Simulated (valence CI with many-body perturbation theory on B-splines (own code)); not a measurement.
# Run record, Rf⁸⁸⁺

Computed by configuration interaction combined with many-body perturbation theory (CI+MBPT): six valence electrons over a frozen Dirac-Fock core [Ne], a basis of 9 s, 9 p, 8 d, 6 f, 3 g, 1 h functions for each j, with the one-electron correlation potential Σ1 (screened to all orders), the two-electron term Σ2, the three-electron term Σ3, Breit, model QED; selected single and double excitations, second order for the rest, scaled by the run's own slope (own B-spline code, finite nucleus).

Command, and the settings that its task file holds:

```sh
python run_cv.py task.json out
```

```
atom Rf  Z=104  mass_number=267  rms_radius_fm=5.9532
core [Ne]
valence 3s2 3p4
avg = 1
basis = M
breit = 1
cap = 60000
capref = 1200
cscale = 1
de = 0.0
dress = 0
eps = 2e-08
extrap = 1
h = 0.27
hh = 1
l2 = 3
lcore = 6
maxit = 60
n2 = 5
natural = 1
nlev = 35
nno = [5, 5, 5, 4, 2, 1]
nroot = 26
nsp = [4, 4, 3, 2, 1, 0]
pt2 = 1
qed = 1
rpa = 1
s1 = 1
s2 = 1
s3 = 1
screen = 1
tol = 2e-05
whole = 1
```

Problem. Roughly how long does this run take on one core of Intel(R) Xeon(R) Processor @ 2.30GHz, and how much memory?

Solution. 7.5 min on 1 thread of Intel(R) Xeon(R) Processor @ 2.30GHz, on a shared host, peak memory 1.7 GiB.

Log. The first blocks belong to the next ion, which gives the ionisation energy. Fields: 2J, parity (1 odd), roots, reference size, generating configurations, candidates as configurations/state functions, variational space P, stored matrix elements, Davidson steps; e2 is the range of second-order energies in hartree. The first line gives the box (bohr), its intervals, the orbitals and the steps of their self-consistent field. Window is the range of levels sought, series limit the energy at which the first omitted orbital would enter, core excitation an estimate of the first excitation out of the core, left out the lowest levels not solved, and shifts from estimates the range by which levels moved from their first estimate, all in cm⁻¹.

```
rmax 1.3 intervals 53 orbitals 63 references ['3s2 3p4', '3s2 3p3 3d', '3s 3p5', '3s2 3p2 3d2', '3s 3p4 3d'] scf 3 t 1.3
2J=3 par=1 roots 2 ref 33 generators 2 cand 6159/25898 P 1627/5997 nnz 5.1e+06 it 5
2J=3 par=1 roots 2 ref 33 generators 8 cand 18854/184544 P 3890/17178 nnz 3.6e+07 it 5
   second order: generators 12 cand 20970/210186 e2 -0.00011 -0.00005
reference levels 606, estimated 183, window 21229945 1/cm; series limit 82351015, core excitation 129905690
2J=4 par=0 roots 10 ref 47 generators 11 cand 34562/597250 P 2102/11990 nnz 1e+07 it 10
2J=4 par=0 roots 10 ref 47 generators 18 cand 41049/830688 P 7357/59984 nnz 1.8e+08 it 10
   second order: generators 31 cand 56359/1323593 e2 -0.00632 -0.00164
2J=0 par=0 roots 5 ref 18 generators 7 cand 25307/123667 P 4692/12000 nnz 7.5e+06 it 5
2J=0 par=0 roots 5 ref 18 generators 16 cand 35456/200199 P 12723/42099 nnz 7.9e+07 it 6
   second order: generators 24 cand 30382/200205 e2 -0.00019 -0.00002
2J=4 par=1 roots 10 ref 102 generators 11 cand 38049/721795 P 1806/11982 nnz 1.3e+07 it 7
2J=4 par=1 roots 10 ref 102 generators 17 cand 43034/904729 P 5968/55174 nnz 1.7e+08 it 8
   second order: generators 27 cand 49059/1199385 e2 -0.01075 -0.00350
2J=6 par=1 roots 8 ref 95 generators 7 cand 27583/582480 P 1804/11983 nnz 1.3e+07 it 8
2J=6 par=1 roots 8 ref 95 generators 14 cand 38646/923924 P 5631/53750 nnz 1.7e+08 it 7
   second order: generators 23 cand 43377/1059538 e2 -0.00981 -0.00396
2J=2 par=1 roots 9 ref 81 generators 9 cand 31037/379282 P 2239/11997 nnz 1.1e+07 it 9
2J=2 par=1 roots 9 ref 81 generators 18 cand 42373/609507 P 7908/58984 nnz 1.8e+08 it 9
   second order: generators 26 cand 45269/795761 e2 -0.00543 -0.00156
2J=0 par=1 roots 4 ref 31 generators 6 cand 24714/129648 P 4018/12000 nnz 9.1e+06 it 5
2J=0 par=1 roots 4 ref 31 generators 12 cand 32228/188103 P 11973/45763 nnz 1e+08 it 5
   second order: generators 20 cand 30873/191163 e2 -0.00017 -0.00004
2J=8 par=1 roots 5 ref 68 generators 6 cand 26822/549888 P 1915/11999 nnz 1.2e+07 it 5
2J=8 par=1 roots 5 ref 68 generators 12 cand 36043/873803 P 5879/55797 nnz 1.9e+08 it 5
   second order: generators 18 cand 40528/1006180 e2 -0.00535 -0.00273
2J=6 par=0 roots 5 ref 35 generators 5 cand 24844/521257 P 1590/11995 nnz 1.3e+07 it 5
2J=6 par=0 roots 5 ref 35 generators 8 cand 32589/755587 P 5150/54636 nnz 2.1e+08 it 6
   second order: generators 18 cand 43877/1053390 e2 -0.00450 -0.00316
2J=8 par=0 roots 5 ref 26 generators 7 cand 28645/610377 P 2145/11980 nnz 1.1e+07 it 5
2J=8 par=0 roots 5 ref 26 generators 12 cand 35755/896435 P 6673/59994 nnz 1.9e+08 it 5
   second order: generators 22 cand 45016/1347496 e2 -0.00862 -0.00251
2J=2 par=0 roots 8 ref 32 generators 8 cand 32773/411963 P 1983/11999 nnz 1.2e+07 it 9
2J=2 par=0 roots 8 ref 32 generators 14 cand 40244/572949 P 7414/58175 nnz 2e+08 it 11
   second order: generators 22 cand 41732/631042 e2 -0.00251 -0.00115
2J=10 par=1 roots 2 ref 38 generators 4 cand 23373/481645 P 1623/11971 nnz 1.4e+07 it 5
2J=10 par=1 roots 2 ref 38 generators 8 cand 30299/683982 P 4448/51916 nnz 2.1e+08 it 6
   second order: generators 12 cand 35730/815388 e2 -0.00546 -0.00245
left out: unestimated 26682156, estimated 22499142, shifts from estimates -275 to 93
operators 0.5
```

The Davidson iterations converged.

No measured spectrum was set against this ion. As an estimate, large intervals hold to a few tenths of a per cent, small ones and those within an open d or f shell to about a per cent. Among the levels kept, up to 1400 cm⁻¹ of a level comes from second order outside the variational space, and about a tenth of that is noise between levels of different J, which matters for small intervals.

* Valence energy: -3374.856 hartree
* Ionisation energy: 13393 eV (NIST: 13400 ± 300 eV (theoretical))
* Reference configurations for the orbitals: 3s2 3p4, 3s2 3p3 3d, 3s 3p5, 3s2 3p2 3d2, 3s 3p4 3d
* Radial orbitals: 63
* Box radius: 1.288 bohr
* Largest variational space: 59994
* Lowest levels: (3s^2 3p1/2^2 3p3/2^2) J=2 0.00, (3s^2 3p1/2^2 3p3/2^2) J=0 250.59, (3s^2 3p1/2^2 3p3/2 3d3/2) J=2 2963.9, (3s^2 3p1/2^2 3p3/2 3d3/2) J=3 3073.7, (3s^2 3p1/2^2 3p3/2 3d3/2) J=1 3080.2, (3s^2 3p1/2^2 3p3/2 3d3/2) J=0 3085.1, (3s^2 3p1/2^2 3d3/2^2) J=2 6058.7, (3s^2 3p1/2^2 3p3/2 3d5/2) J=4 6103.7, (3s^2 3p1/2^2 3p3/2 3d5/2) J=2 6222.6, (3s^2 3p1/2^2 3d3/2^2) J=0 6388.5, (3s^2 3p1/2^2 3p3/2 3d5/2) J=3 6431.9, (3s^2 3p1/2^2 3p3/2 3d5/2) J=1 6584.6, (3s^2 3p1/2^2 3d3/2 3d5/2) J=3 9275.3, (3s^2 3p1/2^2 3d3/2 3d5/2) J=2 9409.9 × 10³ cm⁻¹

Levels are named by their leading jj configuration (3d3/2^4 stands for four electrons in 3d with j = 3/2), which in mixed levels can hold well under half, so a name can repeat and another be missing.
